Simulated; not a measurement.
ZrCp2Cl2 (C₁₀H₁₀Cl₂Zr). Total charge 0; triplet. Geometry PBE-D4/def2-SVP, that of the neutral singlet; atoms count from 1.

Cartesian coordinates in Å:
```
Zr 0.551 0.016 -0.424
C -0.159 -0.291 1.980
C 0.996 0.539 2.009
C 2.113 -0.246 1.580
C 1.644 -1.550 1.276
C 0.233 -1.577 1.498
H -1.172 0.004 2.280
H 1.030 1.594 2.307
H 3.142 0.112 1.465
H 2.247 -2.376 0.886
H -0.425 -2.443 1.349
C -1.953 -0.150 -0.595
C -1.467 -0.468 -1.892
C -0.853 0.701 -2.434
C -0.986 1.751 -1.482
C -1.648 1.227 -0.336
H -2.484 -0.833 0.079
H -1.518 -1.449 -2.378
H -0.344 0.770 -3.403
H -0.602 2.771 -1.592
H -1.905 1.790 0.570
Cl 2.105 1.821 -0.879
Cl 1.456 -1.713 -1.864
```

In the def2 sets Zr takes a core potential; there is no spin–orbit coupling. At PBE0-D4/def2-SVP a singlet of charge 0 lies 3.63 eV below the triplet at the same geometry.

Problem. Estimate the Mulliken populations from the PBE0/def2-SVP orbitals of the program.

Solution. 
| atom | charge (e) | spin (α − β) | d electrons |
| --- | --- | --- | --- |
| Zr1 | 0.38 | 0.71 | 2.59 |
| C2 | -0.08 | 0.19 | – |
| C3 | -0.10 | 0.01 | – |
| C4 | -0.02 | 0.23 | – |
| C5 | -0.01 | 0.05 | – |
| C6 | -0.12 | 0.04 | – |
| H7 | 0.07 | -0.01 | – |
| H8 | 0.08 | 0.00 | – |
| H9 | 0.09 | -0.01 | – |
| H10 | 0.09 | 0.00 | – |
| H11 | 0.08 | 0.00 | – |
| C12 | -0.09 | 0.10 | – |
| C13 | -0.06 | -0.02 | – |
| C14 | -0.02 | 0.35 | – |
| C15 | -0.04 | -0.02 | – |
| C16 | -0.10 | 0.07 | – |
| H17 | 0.07 | 0.00 | – |
| H18 | 0.08 | 0.00 | – |
| H19 | 0.10 | -0.02 | – |
| H20 | 0.08 | 0.00 | – |
| H21 | 0.07 | 0.00 | – |
| Cl22 | -0.27 | 0.18 | – |
| Cl23 | -0.27 | 0.17 | – |
Mulliken values and Mayer orders depend strongly on the basis.

Problem. Where does the spin sit?

Solution. Summed by element: Zr 0.71, C 0.99, H -0.05, Cl 0.35, of 2 unpaired in all. Largest on single atoms: Zr1 0.71, C14 0.35, C4 0.23.

Problem. And the Mayer bond orders between bonded heavy atoms (over 0.3)?

Solution. Zr1–C2 0.31 (2.53 Å); Zr1–C3 0.33 (2.53 Å); Zr1–C13 0.31 (2.54 Å); Zr1–C14 0.31 (2.55 Å); Zr1–Cl22 1.03 (2.42 Å); Zr1–Cl23 1.04 (2.43 Å); C2–C3 1.17 (1.42 Å); C2–C6 1.10 (1.43 Å); C3–C4 1.20 (1.43 Å); C4–C5 1.14 (1.42 Å); C5–C6 1.29 (1.43 Å); C12–C13 1.28 (1.42 Å); C12–C16 1.09 (1.43 Å); C13–C14 1.12 (1.43 Å); C14–C15 1.11 (1.42 Å); C15–C16 1.31 (1.42 Å).
